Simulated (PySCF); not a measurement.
Match the calculated data to a structure.

All candidates are C6H9N.

- Dipole: 1.50 D [CAM-B3LYP/def2-SVPD]
- 13C NMR: chemical shifts (computed TMS as zero) by class: 169.0 (1 C), 155.4 (1 C), 142.8 (1 C), 126.6 (1 C), 125.3 (1 C), 47.0 (1 C) ppm [GIAO PBE0/pcSseg-1]
- 1H NMR: chemical shifts (computed TMS as zero) by class: 7.26 (1 H), 6.71 (1 H), 5.91 (1 H), 5.84 (1 H), 5.51 (1 H), 5.45 (1 H), 5.35 (1 H), 3.04 (2 H) ppm [GIAO PBE0/pcSseg-1]
- NMR, other nuclei: isotropic shieldings of nuclei other than C and H, by class: -115 (1 N) ppm [GIAO PBE0/pcSseg-1]
- Valence photoelectron: vertical ionisation energy: 9.07 eV [ΔSCF CAM-B3LYP/def2-SVPD]
- UV, first state: lowest singlet excitation: 4.68 eV (265 nm, f = 0.002) [TDDFT CAM-B3LYP/def2-SVPD]
- Rotational structure: rotational constants A, B, C: 12.396, 0.956, 0.945 GHz [PBE0-D3(BJ)/def2-SVP]

The electronic properties come from PySCF, for the isolated species, density fitting. Levels stand in brackets. Geometry: PBE0-D3(BJ)/def2-SVP, one conformer, isolated molecule. NMR classes are plain means over equivalent atoms (diastereotopic ones count apart unless rotation or inversion swaps them), as if these changed places fast.

Problem. Which candidate is it?
A. `C=CC/C=N/C=C`
B. `Cc1ccc(C)[nH]1`
C. `N#CC1CCCC1`
D. `C=CC(=C)/C=N\C`
E. `C=C1C[C@@H]1/C=N/C`

Solution. A. It is `C=CC/C=N/C=C`. Numbering: `[CH2:1]=[CH:2][CH2:3]/[CH:4]=[N:5]/[CH:6]=[CH2:7]`. Its formula, C6H9N, gives 3 degrees of unsaturation: 0 rings and 3 π bonds in the structure found. 6 carbons fall into 6 classes; from least to most shielded: imine carbon [C4] (169.0 ppm), vinylic carbon bearing nitrogen [C6] (155.4 ppm), alkene CH carbon [C2] (142.8 ppm), terminal =CH2 carbon [C1] (126.6 ppm), terminal =CH2 carbon [C7] (125.3 ppm), allylic carbon [C3] (47.0 ppm). Hydrogen classes from least to most shielded: 1 H on an imine carbon, C4 (7.26 ppm), 1 H on a vinylic carbon bearing nitrogen, C6 (6.71 ppm), 1 H on a terminal =CH2 carbon, C7 (5.91 ppm), 1 H on an alkene CH carbon, C2 (5.84 ppm), 1 H on a terminal =CH2 carbon, C1 (5.51 ppm), 1 H on a terminal =CH2 carbon, C1 (5.45 ppm), 1 H on a terminal =CH2 carbon, C7 (5.35 ppm), 2 H on an allylic carbon, C3 (3.04 ppm). The other shieldings belong to: -115 ppm, imine nitrogen [N5]. The first electron is taken from the HOMO, whose largest Löwdin shares are 0.31 on a terminal =CH2 carbon, 0.25 on the vinylic carbon bearing nitrogen, 0.14 on the imine nitrogen and 0.13 on the imine carbon. The optimised geometry has point group C1 and is an asymmetric top.

The others, at the same levels:
- `C=CC(=C)/C=N\C` fails: its computed 13C shifts are 166.2 (1 C), 147.1 (1 C), 145.0 (1 C), 127.2 (1 C), 125.5 (1 C), 43.1 (1 C) ppm, 1H shifts are 8.21 (1 H), 6.47 (1 H), 5.54 (1 H), 5.52 (1 H), 5.50 (1 H), 5.10 (1 H), 3.52 (3 H) ppm and rotational constant A is 4.162 GHz (against 12.396 GHz).
- `N#CC1CCCC1` fails: it has 4 carbon classes against 6; its computed 13C shifts are 129.5 (1 C), 34.6 (2 C), 29.7 (2 C), 26.4 (1 C) ppm, 1H shifts are 2.48 (1 H), 1.83 (2 H), 1.80 (2 H), 1.66 (2 H), 1.43 (2 H) ppm and rotational constant A is 5.312 GHz (against 12.396 GHz).
- `C=C1C[C@@H]1/C=N/C` fails: its computed lowest singlet excitation is 5.23 eV (237 nm, f = 0.002) (against 4.68 eV), rotational constant A is 6.825 GHz (against 12.396 GHz) and smallest rotational constant is 1.187 GHz (against 0.945 GHz).
- `Cc1ccc(C)[nH]1` fails: its computed lowest singlet excitation is 5.32 eV (233 nm, f = 0.000) (against 4.68 eV), vertical ionisation energy is 7.50 eV (against 9.07 eV) and rotational constant A is 6.299 GHz (against 12.396 GHz).

Each candidate is one conformer, not necessarily the lowest. Dipoles, sizes and rotational constants follow the conformer. The torsions of the flexible species, by atom-mapped SMILES:
- `[CH2:1]=[CH:2][CH2:3]/[CH:4]=[N:5]/[CH:6]=[CH2:7]`: C1–C2–C3–C4 -115°, C2–C3–C4–N5 -112°, C4–N5–C6–C7 180°
- `[CH2:1]=[CH:2][C:3](=[CH2:4])/[CH:5]=[N:6]\[CH3:7]`: C1–C2–C3–C4 -173°, C2–C3–C5–N6 -123°
- `[CH2:1]=[C:2]1[CH2:3][C@@H:4]1/[CH:5]=[N:6]/[CH3:7]`: C3–C4–C5–N6 148°

The conformers of `N#CC1CCCC1` aren't listed.

Wall times with 16 atoms in the input: PBE0/pcSseg-1 NMR shielding (3 runs), 16 to 29 s each; PBE0-D3(BJ)/def2-SVP geometry optimisation (5 runs), 26 to 84 s each; TDDFT CAM-B3LYP/def2-SVPD (3 runs), 62 s to 4.6 min each. They ran on one thread (processor not recorded). Each time covers all that its run computed.
